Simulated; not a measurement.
Input (LC-wPBE/def2-TZVPD):

Input:
```yaml
crystal:
  periodic: [false, false, false]
  atoms:
    - {symbol: C, position_ang: [1.39029172, 0.60540425, -0.99050038]}
    - {symbol: Si, position_ang: [-0.07665276, -0.11884377, -0.03444433]}
    - {symbol: O, position_ang: [-0.77155695, -1.40943049, -0.56885293]}
    - {symbol: O, position_ang: [-1.12664399, 1.21745901, 0.07024429]}
    - {symbol: O, position_ang: [0.57383275, -0.30194342, 1.52840228]}
    - {symbol: H, position_ang: [1.09233027, 0.87291274, -2.00794995]}
    - {symbol: H, position_ang: [1.77634366, 1.50590952, -0.50237936]}
    - {symbol: H, position_ang: [2.20490130, -0.12118678, -1.05392083]}
    - {symbol: H, position_ang: [-2.01083176, 0.87865130, -0.09959596]}
    - {symbol: H, position_ang: [0.26359042, -1.15358031, 1.85071996]}
basis:
  gaussian:
    orbitals: def2-TZVPD
hamiltonian:
  xc: {name: LC-wPBE}
total_charge: -1
output: {forces: true}
```

End of the output:

```
integrals: 0.23 GiB planned
1256 factors; their error is unknown
integrals: 0.27 GiB planned
553 factors; integrals over basis functions are off by at most 3.9e-5 eV
mean field: 1.70 GiB planned
mean field evaluation 1: about -15133.1233 eV, gradient 6.1e1 eV
mean field evaluation 2: about -15131.7496 eV, gradient 7.1e1 eV
mean field evaluation 4: about -15139.6774 eV, gradient 3.3e0 eV
mean field evaluation 8: about -15139.6941 eV, gradient 4.5e-2 eV
mean field evaluation 16: about -15139.6709 eV, gradient 3.5e-5 eV
mean field -15139.67087873 eV, -556.3726427559 hartree, gradient 3.4e-5 eV, S^2 0.000000; 0 other end points of the search recorded, 0 dependent functions left out
the calculation of the forces begins
reference -15139.67087874 eV, -556.3726427563 hartree; 25, 25 occupied and 220, 220 virtual orbitals, 1256 factors
Total energy: -15139.67087874 eV, -556.3726427563 hartree
Atom 0 at     1.390292     0.605404    -0.990500 Å, force    -0.075845    -0.049107     0.037279 eV/Å
Atom 1 at    -0.076653    -0.118844    -0.034444 Å, force     0.168223     0.164439    -0.024832 eV/Å
Atom 2 at    -0.771557    -1.409430    -0.568853 Å, force     0.055231     0.152423     0.094416 eV/Å
Atom 3 at    -1.126644     1.217459     0.070244 Å, force    -0.036122    -0.221523    -0.024635 eV/Å
Atom 4 at     0.573833    -0.301943     1.528402 Å, force    -0.147176    -0.122294    -0.119864 eV/Å
Atom 5 at     1.092330     0.872913    -2.007950 Å, force    -0.012433    -0.019982     0.036928 eV/Å
Atom 6 at     1.776344     1.505910    -0.502379 Å, force    -0.047482    -0.050441     0.002813 eV/Å
Atom 7 at     2.204901    -0.121187    -1.053921 Å, force    -0.041708     0.006176     0.011824 eV/Å
Atom 8 at    -2.010832     0.878651    -0.099596 Å, force     0.097129     0.044714     0.017452 eV/Å
Atom 9 at     0.263590    -1.153580     1.850720 Å, force     0.040183     0.095596    -0.031380 eV/Å
Dipole moment:     0.195575     0.372383     0.159947 e Å
```

It need not be the lowest isomer of its formula. Whether it binds its extra electron was not tested at this geometry.
